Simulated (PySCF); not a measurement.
C5H5Cl, SMILES C(C)#C/C=C\Cl.

Geometry: PBE0-D3(BJ)/def2-SVP. The structure was generated by enumeration; whether it is a known compound was not checked.

Method: PBE0-D3(BJ)/def2-SVP (PySCF 2.14.0).

Frequencies are harmonic and unscaled.

A small imaginary wavenumber (i) marks a very flat motion, where grid noise or a shallow saddle decides the sign.

```json
[
 {"mode": "1", "ν (cm⁻¹)": "4i", "IR (km/mol)": "0.0", "Raman (Å⁴/amu)": "0.2", "depolarisation": "0.74", "moving atoms (share of kinetic energy)": "H 97 %"},
 {"mode": "2", "ν (cm⁻¹)": "76", "IR (km/mol)": "2.0", "Raman (Å⁴/amu)": "5.7", "depolarisation": "0.63", "moving atoms (share of kinetic energy)": "C 48 %, Cl 39 %, H 13 %"},
 {"mode": "3", "ν (cm⁻¹)": "169", "IR (km/mol)": "10.2", "Raman (Å⁴/amu)": "1.3", "depolarisation": "0.75", "moving atoms (share of kinetic energy)": "C 74 %, H 25 %"},
 {"mode": "4", "ν (cm⁻¹)": "234", "IR (km/mol)": "4.6", "Raman (Å⁴/amu)": "1.4", "depolarisation": "0.51", "moving atoms (share of kinetic energy)": "C 67 %, Cl 19 %, H 14 %"},
 {"mode": "5", "ν (cm⁻¹)": "360", "IR (km/mol)": "0.5", "Raman (Å⁴/amu)": "2.9", "depolarisation": "0.75", "moving atoms (share of kinetic energy)": "C 79 %, H 20 %"},
 {"mode": "6", "ν (cm⁻¹)": "399", "IR (km/mol)": "0.9", "Raman (Å⁴/amu)": "10.0", "depolarisation": "0.75", "moving atoms (share of kinetic energy)": "C 82 %, H 11 %"},
 {"mode": "7", "ν (cm⁻¹)": "535", "IR (km/mol)": "3.8", "Raman (Å⁴/amu)": "13.5", "depolarisation": "0.75", "moving atoms (share of kinetic energy)": "C 78 %, H 20 %"},
 {"mode": "8", "ν (cm⁻¹)": "627", "IR (km/mol)": "4.3", "Raman (Å⁴/amu)": "4.0", "depolarisation": "0.70", "moving atoms (share of kinetic energy)": "C 83 %, H 11 %"},
 {"mode": "9", "ν (cm⁻¹)": "735", "IR (km/mol)": "21.6", "Raman (Å⁴/amu)": "4.3", "depolarisation": "0.20", "moving atoms (share of kinetic energy)": "C 71 %, Cl 20 %, H 9 %"},
 {"mode": "10", "ν (cm⁻¹)": "741", "IR (km/mol)": "38.9", "Raman (Å⁴/amu)": "6.9", "depolarisation": "0.75", "moving atoms (share of kinetic energy)": "H 70 %, C 29 %"},
 {"mode": "11", "ν (cm⁻¹)": "872", "IR (km/mol)": "46.3", "Raman (Å⁴/amu)": "5.6", "depolarisation": "0.46", "moving atoms (share of kinetic energy)": "C 74 %, H 19 %"},
 {"mode": "12", "ν (cm⁻¹)": "939", "IR (km/mol)": "0.2", "Raman (Å⁴/amu)": "5.1", "depolarisation": "0.75", "moving atoms (share of kinetic energy)": "H 77 %, C 23 %"},
 {"mode": "13", "ν (cm⁻¹)": "1025", "IR (km/mol)": "3.5", "Raman (Å⁴/amu)": "1.5", "depolarisation": "0.75", "moving atoms (share of kinetic energy)": "H 68 %, C 32 %"},
 {"mode": "14", "ν (cm⁻¹)": "1029", "IR (km/mol)": "4.9", "Raman (Å⁴/amu)": "0.8", "depolarisation": "0.69", "moving atoms (share of kinetic energy)": "H 68 %, C 32 %"},
 {"mode": "15", "ν (cm⁻¹)": "1178", "IR (km/mol)": "3.3", "Raman (Å⁴/amu)": "10.0", "depolarisation": "0.67", "moving atoms (share of kinetic energy)": "H 56 %, C 43 %"},
 {"mode": "16", "ν (cm⁻¹)": "1220", "IR (km/mol)": "0.8", "Raman (Å⁴/amu)": "19.0", "depolarisation": "0.52", "moving atoms (share of kinetic energy)": "H 74 %, C 25 %"},
 {"mode": "17", "ν (cm⁻¹)": "1359", "IR (km/mol)": "16.2", "Raman (Å⁴/amu)": "16.8", "depolarisation": "0.50", "moving atoms (share of kinetic energy)": "H 65 %, C 35 %"},
 {"mode": "18", "ν (cm⁻¹)": "1392", "IR (km/mol)": "9.0", "Raman (Å⁴/amu)": "47.7", "depolarisation": "0.38", "moving atoms (share of kinetic energy)": "H 65 %, C 35 %"},
 {"mode": "19", "ν (cm⁻¹)": "1440", "IR (km/mol)": "10.9", "Raman (Å⁴/amu)": "30.0", "depolarisation": "0.69", "moving atoms (share of kinetic energy)": "H 97 %"},
 {"mode": "20", "ν (cm⁻¹)": "1441", "IR (km/mol)": "9.4", "Raman (Å⁴/amu)": "18.7", "depolarisation": "0.75", "moving atoms (share of kinetic energy)": "H 97 %"},
 {"mode": "21", "ν (cm⁻¹)": "1694", "IR (km/mol)": "25.6", "Raman (Å⁴/amu)": "238.8", "depolarisation": "0.26", "moving atoms (share of kinetic energy)": "C 95 %"},
 {"mode": "22", "ν (cm⁻¹)": "2367", "IR (km/mol)": "25.6", "Raman (Å⁴/amu)": "713.3", "depolarisation": "0.30", "moving atoms (share of kinetic energy)": "C 100 %"},
 {"mode": "23", "ν (cm⁻¹)": "3049", "IR (km/mol)": "19.5", "Raman (Å⁴/amu)": "389.4", "depolarisation": "0.07", "moving atoms (share of kinetic energy)": "H 97 %"},
 {"mode": "24", "ν (cm⁻¹)": "3139", "IR (km/mol)": "2.1", "Raman (Å⁴/amu)": "149.3", "depolarisation": "0.75", "moving atoms (share of kinetic energy)": "H 91 %, C 9 %"},
 {"mode": "25", "ν (cm⁻¹)": "3146", "IR (km/mol)": "1.9", "Raman (Å⁴/amu)": "123.4", "depolarisation": "0.72", "moving atoms (share of kinetic energy)": "H 91 %, C 9 %"},
 {"mode": "26", "ν (cm⁻¹)": "3180", "IR (km/mol)": "7.7", "Raman (Å⁴/amu)": "130.3", "depolarisation": "0.28", "moving atoms (share of kinetic energy)": "H 92 %, C 8 %"},
 {"mode": "27", "ν (cm⁻¹)": "3245", "IR (km/mol)": "4.7", "Raman (Å⁴/amu)": "147.3", "depolarisation": "0.26", "moving atoms (share of kinetic energy)": "H 91 %, C 9 %"}
]
```
